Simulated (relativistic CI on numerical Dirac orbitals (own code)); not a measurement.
## Ions with 75 electrons, Cm21+ to Lr28+

These numbers are calculated, not measured: Dirac-Coulomb-Breit CI, separate exchange-only KLI orbitals for each configuration, a model potential for QED, unscaled Slater integrals (own radial code, finite nucleus).

CI space (outside the closed core [Kr] 4d10 4f14): 5s2.5p6.5d7, 5s2.5p6.5d5.6s2, 5s2.5p6.5d6.6s, 5s2.5p6.5d6.5f, 5s2.5p5.5d8, 5s2.5p4.5d9, 5s.5p6.5d8. Levels of other configurations are missing.

Energies above each ion's lowest level, in cm⁻¹. Levels are followed by their leading LS label, which can pass from one level to another where the coupling changes.

| Ion | 5s2.5p6.5d7 4F_9/2 | 5s2.5p6.5d7 2P_3/2 | 5s2.5p6.5d7 2D_5/2 | 5s2.5p6.5d7 4F_7/2 | 5s2.5p6.5d7 4P_3/2 | 5s2.5p6.5d7 4P_5/2 | 5s2.5p6.5d7 4P_1/2 |
| --- | --- | --- | --- | --- | --- | --- | --- |
| Cm21+ | 0.0 | 21526.5 | 34468.1 | 97208.4 | 114468.8 | 118796.9 | 121782.2 |
| Bk22+ | 0.0 | 22058.2 | 35564.9 | 105666.7 | 123381.9 | 127895.2 | 130812.2 |
| Cf23+ | 0.0 | 22590.1 | 36652.7 | 114589.0 | 132754.4 | 137452.7 | 140304.2 |
| Es24+ | 0.0 | 23122.5 | 37732.1 | 123990.2 | 142601.7 | 147484.8 | 150273.4 |
| Fm25+ | ? | ? | ? | ? | ? | ? | ? |
| Md26+ | 0.0 | 24189.3 | 39868.5 | 144292.2 | 163786.0 | 169037.3 | 171708.2 |
| No27+ | 0.0 | 24723.8 | 40926.6 | 155224.7 | 175155.4 | 180590.2 | 183206.0 |
| Lr28+ | 0.0 | 25259.2 | 41978.8 | 166700.7 | 187065.9 | 192683.7 | 195246.8 |

Problem. Fill in the row of Fm25+.

Solution. 5s2.5p6.5d7 4F_9/2 0.0, 5s2.5p6.5d7 2P_3/2 23655.6, 5s2.5p6.5d7 2D_5/2 38803.9, 5s2.5p6.5d7 4F_7/2 133886.1, 5s2.5p6.5d7 4P_3/2 152940.4, 5s2.5p6.5d7 4P_5/2 158007.8, 5s2.5p6.5d7 4P_1/2 160736.2 (cm⁻¹).

The lowest level keeps the configuration 5s2.5p6.5d7 and J = 9/2 throughout.

Run times: 8 timed runs behind this took 0.45 to 0.49 s of wall time each (median 0.46 s), on one thread (processor not recorded).
